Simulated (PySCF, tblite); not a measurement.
Parent: `[CH3:1][CH2:2][P@@+:3]([CH3:4])([NH2:5])[N:6]([CH3:7])[CH3:8]` (charge +1) with C1–C2–P3–C4 -177°, C2–P3–N5–H 179° and -46°, C2–P3–N6–C7 74°, [C5H16N2P]+.

Computed geometry: GFN2-xTB, gas phase. One conformer each, not checked by frequencies here.

| coordinate of the parent | value |
| --- | --- |
| C1–C2 | 1.524 Å |
| C2–P3 | 1.834 Å |
| P3–C4 | 1.820 Å |
| P3–N5 | 1.646 Å |
| P3–N6 | 1.650 Å |
| N6–C7 | 1.457 Å |
| N6–C8 | 1.459 Å |
| C1–C2–P3 | 111.9° |
| C2–P3–C4 | 108.3° |
| C2–P3–N5 | 106.0° |
| C2–P3–N6 | 118.6° |
| C4–P3–N5 | 113.0° |
| C4–P3–N6 | 107.4° |
| N5–P3–N6 | 103.6° |
| P3–N6–C7 | 119.6° |
| P3–N6–C8 | 120.1° |
| C7–N6–C8 | 112.7° |

How does the shared frame change in `[CH3:1][N:2]([CH3:3])[P@+:4]([CH3:5])([NH2:6])[C:7]([F:8])=[C:9]([F:10])[F:11]` (charge +1) with C1–N2–P4–C5 -29°, N2–P4–N6–H 58° and -157°, N2–P4–C7–F8 118°, [C5H11F3N2P]+? Atoms pair as C1 = C9, C2 = C7, P3 = P4, C4 = C5, N5 = N6, N6 = N2, C7 = C1, C8 = C3 (parent first).

```tsv
parent	relative	value in the relative	change
C1–C2	C9=C7	1.331 Å	-0.193
C2–P3	C7–P4	1.838 Å	+0.004
P3–C4	P4–C5	1.811 Å	-0.009
P3–N5	P4–N6	1.634 Å	-0.012
P3–N6	P4–N2	1.635 Å	-0.015
N6–C7	N2–C1	1.457 Å	0.000
N6–C8	N2–C3	1.461 Å	+0.002
C1–C2–P3	C9–C7–P4	119.3°	+7.4
C2–P3–C4	C7–P4–C5	108.4°	+0.1
C2–P3–N5	C7–P4–N6	100.6°	-5.4
C2–P3–N6	C7–P4–N2	115.9°	-2.7
C4–P3–N5	C5–P4–N6	115.5°	+2.5
C4–P3–N6	C5–P4–N2	110.5°	+3.1
N5–P3–N6	N6–P4–N2	105.8°	+2.2
P3–N6–C7	P4–N2–C1	123.5°	+3.9
P3–N6–C8	P4–N2–C3	117.9°	-2.2
C7–N6–C8	C1–N2–C3	113.5°	+0.8
```

Of the parent's bonds, C1–C2 changes most (-0.193 Å). Bonds of the relative outside the shared frame: C7–F8 1.333, C9–F10 1.297, C9–F11 1.328 Å. Point group C1 → C1.

Time and hardware: one of the runs behind this, the PBE0/pcSseg-1 NMR shielding run (22 atoms in its input), needed 2.6 min on one thread (processor not recorded).
